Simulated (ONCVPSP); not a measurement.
**Ra (Z = 88): ONCV pseudisation with PBE, scalar-relativistic reference atom.**

Ra (Z = 88), optimised norm-conserving Vanderbilt (ONCV), made with ONCVPSP 4.0.1 (PBE, scalar-relativistic). Core [Xe] 4f14 5d10, reference 6s2 6p6 6d0.5 7s1.5. Waves: 6s+7s: rc 3.05 bohr, ncon 3, nbas 7, qcut 3.3 1/bohr, 2 projectors; 6p: rc 3.10 bohr, ncon 4, nbas 8, qcut 4.7 1/bohr, 1 projector; 6d: rc 4.00 bohr, ncon 4, nbas 8, qcut 2.5 1/bohr, 1 projector. Local part: polynomial inside 1.95 bohr (lpopt 5, dvloc0 0 Ha). Core correction: none.

All-electron outer shells of the reference configuration (PBE, scalar-relativistic, ld1.x):

```csv
shell,level (eV),outermost node (bohr),outermost maximum (bohr)
5d,-68.95,0.46,0.88
6s,-34.70,0.86,1.53
6p,-16.35,0.98,1.84
7s,-3.19,2.00,4.10
6d,-1.20,1.22,3.07
```

Results:

| Quantity | Value |
| --- | --- |
| Cutoffs needed | 4.2 Ha and 7.2 Ha (the cutoffs (Ha) at which the residual kinetic energy of the hardest occupied pseudo-wave falls to 1 and 0.1 mHa per electron) |
| Ghost test | no bound ghost flagged; GHOST(+) flagged for s at 24.3 eV |
| Configuration tests | 2 of 4 tests not solved or not reliable |

Generation and tests took about 4.6 s on one core of a shared server CPU.
